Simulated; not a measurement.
The californium ion Cf35+, 63 electrons, occupied as [Kr] 4d10 4f14 5s2 5p1 (the NIST ground configuration). Calculated with a radial shooting solver on a logarithmic mesh with Libxc functionals: scalar-relativistic Kohn-Sham, PBE, spin-polarised, spherical densities, finite nucleus; open shells are filled with parallel spins first (spin-orbit coupling, left out, can overturn this in heavy ions); Fermi nuclear charge, rms radius 5.84 fm (estimated from 0.836 A^(1/3) + 0.57 fm).

Unscreened Slater integrals over Kohn-Sham orbitals (hartree). They are taken over the spin-up orbitals. Empty in this configuration: 5d.

integral,value
"F0(5p,5p)",1.5141
"F2(5p,5p)",0.81221
"F0(5p,5s)",1.5736
"G1(5p,5s)",1.0390
"F0(5p,4f)",1.8441
"F2(5p,4f)",0.61907
"G2(5p,4f)",0.18522
"G4(5p,4f)",0.17621
"F0(5p,4d)",1.8305
"F2(5p,4d)",0.63920
"G1(5p,4d)",0.18107
"G3(5p,4d)",0.18604
"F0(5p,5d)",1.4637
"F2(5p,5d)",0.77256
"G1(5p,5d)",0.97667
"G3(5p,5d)",0.62438
"F0(5s,5s)",1.6454
"F0(5s,4f)",1.9680
"G3(5s,4f)",0.22871
"F0(5s,4d)",1.9523
"G2(5s,4d)",0.24126
"F0(5s,5d)",1.5150
"G2(5s,5d)",0.71693
"F0(4f,4f)",2.9776
"F2(4f,4f)",1.5631
"F4(4f,4f)",1.0163
"F6(4f,4f)",0.74229
"F0(4f,4d)",2.8745
"F2(4f,4d)",1.4337
"F4(4f,4d)",0.93076
"G1(4f,4d)",1.5266
"G3(4f,4d)",1.0327
"G5(4f,4d)",0.75252
"F0(4f,5d)",1.7591
"F2(4f,5d)",0.55712
"F4(4f,5d)",0.28833
"G1(4f,5d)",0.16005
"G3(4f,5d)",0.17472
"G5(4f,5d)",0.14915
"F0(4d,4d)",2.8240
"F2(4d,4d)",1.4409
"F4(4d,4d)",0.97601
"F0(4d,5d)",1.7466
"F2(4d,5d)",0.57441
"F4(4d,5d)",0.29847
"G0(4d,5d)",0.14276
"G2(4d,5d)",0.17968
"G4(4d,5d)",0.15528
"F0(5d,5d)",1.4201
"F2(5d,5d)",0.74841
"F4(5d,5d)",0.52001

Derived for the open shells (J is the average intra-shell exchange parameter used in DFT+U). 5p: J = F2/5 = 0.1624 hartree.

Time and hardware: the run behind this took 0.27 s (wall time) on one thread (processor not recorded).
